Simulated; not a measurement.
Coupled-cluster diagnostics for cis-[Co(NCS)2(en)2]+ (C₆H₁₆CoN₆S₂⁺).

Geometry of the singlet (PBE-D4/def2-SVP):

```xyz
31

Co   -0.094   -0.141   -0.197
N    -1.169   -1.702   -0.226
C    -1.992   -2.182   -0.987
S    -3.085   -2.882   -1.908
N     0.005    0.044   -2.081
C    -0.119   -0.703   -3.037
S    -0.254   -1.595   -4.347
N    -0.042   -0.412    1.826
C     0.864   -1.569    2.075
C     2.045   -1.463    1.122
N     1.491   -1.307   -0.241
H     0.247    0.396    2.400
H    -0.994   -0.665    2.131
H     1.194   -1.625    3.132
H     0.283   -2.485    1.846
H     2.666   -0.572    1.355
H     2.707   -2.351    1.207
H     1.084   -2.196   -0.578
H     2.200   -1.028   -0.934
N    -1.719    0.966   -0.231
C    -1.389    2.363    0.133
C    -0.052    2.688   -0.515
N     0.923    1.626   -0.134
H    -1.998    0.900   -1.225
H    -2.503    0.583    0.318
H    -2.175    3.077   -0.191
H    -1.323    2.432    1.239
H    -0.153    2.647   -1.618
H     0.302    3.702   -0.238
H     1.386    1.870    0.755
H     1.663    1.583   -0.850
```

Correlated methods freeze 27 core orbitals; core or outer-core shells of Co are correlated, in sets that lack core-valence functions.

Task: Estimate the CCSD(T) correlation energy, the shares of MP2 and (T), T1 and the reference's ⟨S²⟩ for: charge 1, singlet, own geometry in def2-SVP; and the rough time on 2 threads of AMD EPYC 7R13 on a shared host and a share (18 GiB) of an NVIDIA H100 80GB HBM3.

Result: 
```json
{"state": "charge 1, singlet, own geometry", "basis": "def2-SVP", "correlation (eV)": "-74.933", "MP2 share (%)": "91.7", "(T) share (%)": "4.4", "T1": "0.031", "⟨S²⟩ (pure)": "0.00 (0.00)", "wall time": "32 s", "remarks": "restricted SCF unstable"}
```
Customary marks for T1 are 0.02 (closed shells), 0.045 (open shells) and about 0.05 (3d metals). T1 exceeds 0.02 in 1 of 1 rows and 0.045 in 0; the higher it lies, the less the single-reference result can be trusted.
